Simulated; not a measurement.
Reactions of `C[SiH2]CS`.

Gas-phase electronic energies from the program, PBE0-D4/def2-TZVP geometries. CCSD(T)/CBS is the MP2 limit (def2-TZVPP, def2-QZVPP) plus CCSD(T) − MP2 in def2-TZVPP, frozen cores. This one scheme is used for every species. DFT in def2-TZVPP. For Ge outer-core shells are correlated without core-valence functions, which leaves a few kJ/mol of doubt a bond. Scalar relativity is left out up to krypton. One conformer a species, not always the lowest.

```csv
reaction,CCSD(T)/CBS(def2) (eV)
`C[SiH2]CS` + H₂S → `SC[SiH2]S` + CH₄,-0.70
`C[SiH2]CS` + `[SH][GeH3]` → `SC[S][GeH3]` + `C[SiH3]`,0.53
`C[SiH2]CS` → CH₃SH + `C[SiH]`,?
`C[SiH2]CS` + `C[SiH](O)F` → `CO[SiH](C)F` + `[SiH3]CS`,1.03
`C[SiH2]CS` + `OBF` → `FBOCS` + `C[SiH3]`,0.90
`C[SiH2]CS` + H–F → `C[SiH2]CF` + H₂S,?
```

Question: Fill in the missing values. (Estimate.)

Answer: the program gave: `C[SiH2]CS` → CH₃SH + `C[SiH]`: +2.43 eV; `C[SiH2]CS` + H–F → `C[SiH2]CF` + H₂S: +0.65 eV.

Largest T1 diagnostic: 0.013, for `FBOCS`.

Wall times of runs on species here: PBE0-D4/def2-TZVP vibrational analysis (15 runs), 1.2 s to 5.4 min each. They ran on 2 to 4 threads of various Arm Neoverse and Intel Xeon processors (where recorded). Some shared hosts; development build.
